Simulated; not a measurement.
No VIII, 95 electrons, occupied as [Rn] 5f9. All-electron calculation, scalar-relativistic Kohn-Sham, PBEsol, spin-polarised, spherical densities, finite nucleus; open shells are filled with parallel spins first (spin-orbit coupling, left out, can overturn this in heavy ions); Fermi nuclear charge, rms radius 5.9 fm (estimated from 0.836 A^(1/3) + 0.57 fm). Program: a radial shooting solver on a logarithmic mesh with Libxc functionals.

Unscreened Slater integrals over Kohn-Sham orbitals (eV). They are taken over the spin-up orbitals.

integral,value
"F0(5f,5f)",27.346
"F2(5f,5f)",13.959
"F4(5f,5f)",9.2727
"F6(5f,5f)",6.8711
"F0(5f,6p)",20.818
"F2(5f,6p)",8.9573
"G2(5f,6p)",4.8674
"G4(5f,6p)",3.8131
"F0(5f,6s)",23.645
"G3(5f,6s)",6.7117
"F0(6p,6p)",18.135
"F2(6p,6p)",10.026
"F0(6p,6s)",19.569
"G1(6p,6s)",12.151
"F0(6s,6s)",21.644

Derived for the open shells (J is the average intra-shell exchange parameter used in DFT+U). 5f: F4/F2 = 0.664, F6/F2 = 0.492, J = (286 F2 + 195 F4 + 250 F6)/6435 = 1.168 eV.

Timing: the run behind this needed 0.36 s of wall time on one thread (processor not recorded).
